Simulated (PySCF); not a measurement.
A TDDFT job was run through a driver script with this input:

```
{"job": {"kind": "uv", "xc": "B3LYP", "basis": "def2-SVPD", "ip": true, "dynamic": true}, "charge": 0, "multiplicity": 1}
C     -2.241891    -0.122158     1.213430
C     -2.036264    -0.036863    -0.296693
Si    -0.246834     0.059476    -0.781633
O      0.566015    -1.279483    -0.202975
C      1.931786    -1.184485     0.133632
C      2.226589     0.036990     0.994350
C      1.829959     1.339197     0.310725
O      0.460902     1.367544    -0.023808
H     -1.818439     0.759914     1.717511
H     -1.739363    -1.009230     1.629189
H     -3.308390    -0.183896     1.479211
H     -2.476443    -0.909251    -0.811320
H     -2.544000     0.847878    -0.719857
H     -0.054081     0.165502    -2.261494
H      2.211248    -2.105757     0.669895
H      2.551960    -1.148869    -0.785651
H      1.677708    -0.052428     1.947206
H      3.302218     0.063637     1.236207
H      2.449738     1.484916    -0.597815
H      2.032561     2.195519     0.974172
```

Its output, with some lines taken out ([cut]):

```
coarse grid: 16672 points
cycle   1  E = -637.1762111243  dE =  8.427e-01  |g| = 9.722e-01  |ddm| = 7.080e+00
cycle   2  E = -636.8254926240  dE =  3.507e-01  |g| = 1.648e+00  |ddm| = 3.275e+00
cycle   3  E = -637.3602692217  dE = -5.348e-01  |g| = 1.333e-01  |ddm| = 1.986e+00
cycle   4  E = -637.3634840455  dE = -3.215e-03  |g| = 5.948e-02  |ddm| = 2.813e-01
cycle   5  E = -637.3643544918  dE = -8.704e-04  |g| = 1.163e-02  |ddm| = 9.436e-02
cycle   6  E = -637.3643877263  dE = -3.323e-05  |g| = 2.327e-03  |ddm| = 3.557e-02
cycle   7  E = -637.3643891244  dE = -1.398e-06  |g| = 4.719e-04  |ddm| = 6.486e-03
final grid: 154848 points
cycle   8  E = -637.4769616568  dE = -4.889e-05  |g| = 5.903e-03  |ddm| = 1.424e-01
cycle   9  E = -637.4769545732  dE =  7.084e-06  |g| = 8.255e-03  |ddm| = 1.879e-02
cycle  10  E = -637.4769699592  dE = -1.539e-05  |g| = 8.270e-04  |ddm| = 1.053e-02
cycle  11  E = -637.4769700853  dE = -1.262e-07  |g| = 2.485e-04  |ddm| = 1.379e-03
cycle  12  E = -637.4769700980  dE = -1.268e-08  |g| = 4.344e-05  |ddm| = 4.392e-04
cycle  13  E = -637.4769700984  dE = -3.806e-10  |g| = 1.736e-05  |ddm| = 1.268e-04
converged SCF energy = -637.4769700984

[cut]

Singlet excitations
state   eV       nm        f      main configurations
[cut]
  2   7.1704    172.9   0.00037   H-1->L 0.91
  3   7.3626    168.4   0.00533   H->L+2 0.82
[cut]
  5   7.5720    163.7   0.00807   H-2->L 0.83
  6   7.6566    161.9   0.01459   H-1->L+2 0.88
  7   7.7106    160.8   0.00954   H-1->L+1 0.95
  8   7.7798    159.4   0.06878   H->L+3 0.87
  9   7.9289    156.4   0.06949   H->L+5 0.88
[cut]

[cut]
Vertical ionisation energy (delta-SCF) = 9.4745 eV
```

The calculation used TDDFT B3LYP/def2-SVPD, vertical, gas phase, core orbitals frozen in the response in PySCF. The structure is a single PBE0-D3(BJ)/def2-SVP conformer in the gas phase; no vibrational or solvent corrections.

Task: What stood in the cut lines?

Result: 
```
Static polarisability (au): isotropic 89.958, principal 81.612 86.696 101.565
  1   7.0217    176.6   0.02312   H->L 0.96
  4   7.4572    166.3   0.06253   H->L+1 0.92
 10   7.9812    155.3   0.00071   H-1->L+3 0.70, H->L+4 0.22
Triplet excitations (Tamm-Dancoff, eV): 6.8781 7.0229 7.1004 7.3078
```

Task: How many basis functions and electrons does this run hold?

Result: 266 basis functions for 72 electrons in 36 doubly occupied orbitals.

Task: What is the total energy of state 7 at this geometry?

Result: -637.47697 + 0.28336 = -637.19361 hartree.

Task: Give the energy of state 7 in hartree, cm⁻¹ and kJ/mol.

Result: 0.28336 hartree, 62190 cm⁻¹, 744.0 kJ/mol.

Task: Write the structure that the coordinates describe.

Result: `CC[SiH]1OCCCO1` (C5H12O2Si).

The SCF starts on a coarse grid; the energy jumps when the final grid takes over, and dE counts afresh there. H and L stand for HOMO and LUMO.

The run took 7.5 min wall on AMD EPYC 7R43, one thread, shared host with 256 logical CPUs at a one-minute load of 118, and the process peaked at 1.1 GiB of memory.
